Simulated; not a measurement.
Question: Charge is removed step by step from the 2p down level of P+, starting from [He] 2s2 2p(up 3, down 3) 3s2 3p2. Calculated with a radial shooting solver on a logarithmic mesh with Libxc functionals: scalar-relativistic Kohn-Sham, PBE, spin-polarised, spherical densities, finite nucleus; open shells are filled with parallel spins first; Fermi nuclear charge, rms radius 3.1889 fm. At the starting occupation the eigenvalue is -134.75 eV. Estimate the energy to remove one whole electron from this level, the eigenvalue at the end, and how far E(n) bends from a straight line.

Answer: Delta-SCF 151.15 eV; final eigenvalue -168.10 eV; the deviation from the straight line is -4.170 eV at 0.5 electron removed, the largest on the grid computed. Slater's transition state (half an electron removed) gives 151.04 eV. Integrating minus the eigenvalue over the occupation (Janak's theorem) gives 151.17 eV. In this scalar-relativistic scheme the density is built from large components alone, so the theorem holds only approximately. The mean slope of the eigenvalue, de/dn, is 33.3 eV per electron.

Run times: 9 timed runs behind this took 0.1 to 0.11 s of wall time each (median 0.11 s), on one thread (processor not recorded).
